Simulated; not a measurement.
Reaction (formal exchange of groups at a Ga–C bond): `C=[CH][Ga]([OH])[SiH3]` + `N[CH2][GaH2]` → `[OH][Ga]([SiH3])[GaH2]` + `C=CCN`

Computed with an electronic-structure code on PBE0-D4/def2-TZVP structures; ΔE is electronic, products minus reactants. CCSD(T)/CBS is the MP2 limit (def2-TZVPP, def2-QZVPP) plus CCSD(T) − MP2 in def2-TZVPP, frozen cores. For Ga outer-core shells are correlated without core-valence functions, which leaves a few kJ/mol of doubt a bond. Scalar relativity is left out up to krypton. One conformer a species, not always the lowest.

`C=[CH][Ga]([OH])[SiH3]`:

```xyz
12

C    -1.679    1.044   -1.082
C    -1.677    0.045   -0.199
Ga    0.001   -0.619    0.547
O    -0.054   -1.967    1.733
Si    2.217    0.172    0.059
H    -2.595    1.439   -1.517
H    -0.760    1.520   -1.415
H    -2.637   -0.382    0.088
H    -0.938   -2.285    1.930
H     3.052   -0.924   -0.506
H     2.192    1.284   -0.931
H     2.878    0.674    1.294
```

`N[CH2][GaH2]`:

```xyz
9

N     1.411   -0.244   -0.152
C     0.142    0.384   -0.495
Ga   -1.274   -0.002    0.830
H     1.300   -1.233    0.027
H     2.089   -0.149   -0.898
H     0.270    1.473   -0.509
H    -0.253    0.125   -1.493
H    -1.100   -1.219    1.814
H    -2.585    0.866    0.876
```

`[OH][Ga]([SiH3])[GaH2]`:

Cartesian coordinates in Å:
```
O -1.694 -1.445 -0.282
Ga -0.388 -0.279 0.151
Si 1.035 0.431 -1.687
Ga -0.436 0.268 2.560
H -1.715 -1.684 -1.211
H 0.971 1.911 -1.857
H 2.458 0.078 -1.414
H 0.649 -0.197 -2.983
H -1.262 1.490 3.111
H 0.382 -0.572 3.613
```

`C=CCN`:

Z-matrix (Å, degrees):
```
C
C 1 1.493
N 1 1.460 2 110.9
H 1 1.104 2 108.2 3 -124.6
H 1 1.094 2 109.2 3 119.5
C 2 1.324 1 125.0 3 -124.3
H 2 1.090 1 115.8 3 56.6
H 3 1.013 1 110.2 2 -176.0
H 3 1.013 1 110.1 2 -58.7
H 6 1.084 2 121.7 1 -178.7
H 6 1.086 2 121.3 1 1.3
```

```csv
species,HF/def2-TZVPP energy (Eh)
`C=[CH][Ga]([OH])[SiH3]`,-2366.93763
`N[CH2][GaH2]`,-2019.06040
`[OH][Ga]([SiH3])[GaH2]`,-4213.85039
`C=CCN`,-172.16369
```

Question: Work out ΔE.

Answer: ΔE = (-4213.85039) + (-172.16369) − (-2366.93763) − (-2019.06040) = -0.01605 Eh = -42.1 kJ/mol. CCSD(T)/CBS gives -31.0 kJ/mol.

Largest T1 diagnostic among the species: 0.015.

In def2-TZVPP, CCSD(T) changes the Hartree–Fock value by +9.4 kJ/mol (the triples alone add +1.5 kJ/mol) and MP2 changes it by +16.1 kJ/mol. At CCSD(T), def2-SVP lies −12.4 kJ/mol from the extrapolated value and def2-TZVPP −1.7 kJ/mol.

Wall times of runs on species here (9 to 12 atoms): PBE0-D4/def2-TZVPP single point (4 runs), 1.4 to 2.5 s each; CCSD(T)/def2-SVP single point (4 runs), 2.2 to 6 s each; MP2/def2-QZVPP single point (4 runs), 9 to 19 s each; PBE0-D4/def2-TZVP relaxation (4 runs), 14 to 73 s each; CCSD(T)/def2-TZVPP single point (4 runs), 22 s to 2.4 min each; PBE0-D4/def2-TZVP vibrational analysis (4 runs), 60 s to 2.2 min each. They ran on 2 to 4 threads of various AMD EPYC and Intel Xeon processors (where recorded). Some hosts were shared, so the times are rough. The program was a development build.
